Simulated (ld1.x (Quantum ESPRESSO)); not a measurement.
BP86 PAW dataset for O, scalar-relativistic all-electron reference.

* Element: oxygen (O)
* Generator: ld1.x (Quantum ESPRESSO) 7.5
* Type: PAW
* Functional: BP86
* Relativity: scalar-relativistic
* Frozen core: [He]
* Valence charge: 6
* Reference configuration: 2s2 2p4
* Partial waves: 2s (bound): rcut 0.60, rcutus 0.65 bohr; 2s channel at 2.05 Ry: rcut 0.60, rcutus 0.65 bohr; 2p (bound): rcut 1.45, rcutus 1.80 bohr; 2p channel at 4.2 Ry: rcut 1.45, rcutus 1.80 bohr; 3d channel at -0.1 Ry: rcut 1.15, rcutus 1.50 bohr
* Local potential: all-electron potential smoothed inside 1.60 bohr (lloc = -2)
* Core correction: a·sin(br)/r model core, default radius (ld1.x builds one for every PAW set, though the input has nlcc=.false.)
* Augmentation charge: BESSEL, radius 0.60 bohr

All-electron outer shells of the reference configuration (BP86, scalar-relativistic, ld1.x):

| shell | level (eV) | outermost node (bohr) | outermost maximum (bohr) |
| --- | --- | --- | --- |
| 1s | -515.24 | – | 0.13 |
| 2s | -24.06 | 0.28 | 0.87 |
| 2p | -9.13 | – | 0.82 |

Q: Is the overlap operator S = 1 + Σ q|β⟩⟨β| positive definite (Bessel basis up to 400 Ry)?

A: No: its lowest eigenvalue is -0.357, in the s channel, so the generalised eigenproblem breaks down once the basis is large enough.

Its largest configuration-test error is +17362 meV (2s2 2p0), which is poor. 1 of 7 tests not solved or not reliable. Not counted: 2s2 2p3 (solver errors, printed error -357 eV).

The ghost test of this file was not conclusive. Its overlap operator is not positive definite in a basis up to 400 Ry (lowest eigenvalue s -0.36), so the file is unfit for use: the generalised eigenproblem breaks down once the basis is large enough, and its test numbers describe a broken file.

Time and hardware: the run behind this took 5.8 s of wall time on one thread (processor not recorded).
